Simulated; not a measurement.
The numbers below are computed, except where a source is named.
Ga XIX, configuration [Ne] 3s2 3p1 (the NIST ground configuration). Level of theory: Dirac Kohn-Sham, exchange-only PBE, spin-unpolarised, spherical densities, finite nucleus; open shells fill j = l - 1/2 first; Fermi nuclear charge, rms radius 3.9973 fm (a radial shooting solver on a logarithmic mesh with Libxc functionals).

Normalised radial functions P(r) = r R(r) (large component), r in bohr:

r,3s1/2,3p1/2,3p3/2
0.002521,0.1275,0.0044,0.0028
0.003154,0.1554,0.0063,0.0043
0.003946,0.1884,0.0091,0.0066
0.004936,0.2268,0.0133,0.0101
0.006127,0.2691,0.0192,0.0153
0.007665,0.3179,0.0282,0.0233
0.009589,0.3703,0.0414,0.0352
0.0119,0.4217,0.0598,0.0522
0.01489,0.4712,0.0871,0.0778
0.01863,0.5098,0.1259,0.1146
0.0233,0.5270,0.1798,0.1663
0.02892,0.5110,0.2497,0.2342
0.03618,0.4456,0.3438,0.3264
0.04527,0.3160,0.4606,0.4419
0.05618,0.1221,0.5901,0.5716
0.07029,-0.1451,0.7282,0.7121
0.08794,-0.4500,0.8432,0.8325
0.11,-0.7306,0.8925,0.8906
0.1365,-0.8911,0.8267,0.8365
0.1708,-0.8427,0.5913,0.6144
0.2137,-0.5062,0.1651,0.1997
0.2652,0.0714,-0.3865,-0.3471
0.3318,0.7845,-0.9814,-0.9466
0.4151,1.3600,-1.4138,-1.3933
0.5194,1.5576,-1.5170,-1.5153
0.6446,1.3296,-1.2717,-1.2840
0.8064,0.8411,-0.8121,-0.8287
1.009,0.3821,-0.3809,-0.3931
1.252,0.1230,-0.1289,-0.1346
1.567,0.0237,-0.0267,-0.0283

3s1/2: eigenvalue -703.96 eV, 2 radial nodes at r = 0.0626, 0.259 bohr, <r> = 0.546 bohr, 90 % of the charge inside 0.793 bohr. 3p1/2: eigenvalue -658.69 eV, 1 radial node at r = 0.229 bohr, <r> = 0.532 bohr, 90 % of the charge inside 0.788 bohr. 3p3/2 (empty): eigenvalue -652.52 eV, 1 radial node at r = 0.232 bohr, <r> = 0.537 bohr, 90 % of the charge inside 0.795 bohr.

Time and hardware: the run behind this took 0.06 s (wall time) on one thread (processor not recorded).
